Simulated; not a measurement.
Reactions of CH6ClNSSi, SMILES `CN[SiH](S)Cl`.

Calculated with an electronic-structure code (gas phase, PBE0-D4/def2-TZVP geometries, no zero-point term in ΔE). CCSD(T)/CBS is the MP2 limit (def2-TZVPP, def2-QZVPP) plus CCSD(T) − MP2 in def2-TZVPP, frozen cores. This one scheme is used for every species, atoms too. DFT in def2-TZVPP. Open shells (•) are unrestricted, without spin–orbit coupling. Spin–orbit coupling would lower the free atoms: a little for C, Cl, S, Si. Bonds to Ga, Ge are less sure, by a few kJ/mol each and by 10 to 20 or more in all where they break to atoms, as the def2 sets lack core-valence functions. Scalar relativity is left out up to krypton. One conformer a species, not always the lowest.

```tsv
reaction	ωB97X-V (kJ/mol)	HF/CBS(def2) (kJ/mol)	r2SCAN-D4 (kJ/mol)	ωB97M-V (kJ/mol)
`CN[SiH](S)Cl` → C• + Cl• + 6 H• + N• + S• + Si•	3830	2741	3806	3829
`CN[SiH](S)Cl` + `[OH][GaH2]` → `S[SiH](Cl)[O][GaH2]` + CH₃NH₂	-57	-75	-56	-57
`CN[SiH](S)Cl` + `BO` → `BO[SiH](S)Cl` + CH₃NH₂	-21	-39	-21	-20
`CN[SiH](S)Cl` + CH₃OH → `CN[SiH](Cl)OC` + H₂S	-48	-65	-45	-48
`CN[SiH](S)Cl` + CH₃OH → `CO[SiH](S)Cl` + CH₃NH₂	-35	-44	-35	-34
`CN[SiH](S)Cl` + CH₄ → `CN[SiH](C)S` + HCl	116	122	119	117
`CN[SiH](S)Cl` + `O[SiH3]` → `[SiH3]O[SiH](S)Cl` + CH₃NH₂	-51	-67	-51	-50
`CN[SiH](S)Cl` + `[OH][GeH]([OH])[OH]` → `C[O][GeH]([OH])[OH]` + `N[SiH](S)Cl`	18	11	17	19
`CN[SiH](S)Cl` → `[CH2]` (triplet) + `N[SiH](S)Cl`	411	253	375	401
`CN[SiH](S)Cl` + `C=COC` → `C=C(C)OC` + `N[SiH](S)Cl`	-56	-56	-60	-58
```

Question: Give the CCSD(T)/CBS values in the same order. (Best estimate.)

Answer: the program gave: 3808, -57, -21, -46, -33, 116, -52, 20, 398, -58 kJ/mol.

Largest T1 diagnostic: 0.015, for `[OH][GaH2]`.

Wall times of runs on species here (2 to 14 atoms): PBE0-D4/def2-TZVPP single point (21 runs), 0.2 to 6.5 s each on 2 to 4 threads, plus one NVIDIA H100 GPU for one of the runs; PBE0-D4/def2-TZVP vibrational analysis (17 runs), 1.5 s to 4.4 min each on 2 to 4 threads, plus one NVIDIA H100 GPU for one of the runs. They ran on various AMD EPYC and Arm Neoverse processors (where recorded). Some hosts and some GPUs were shared, so the times are rough. The program was a development build.
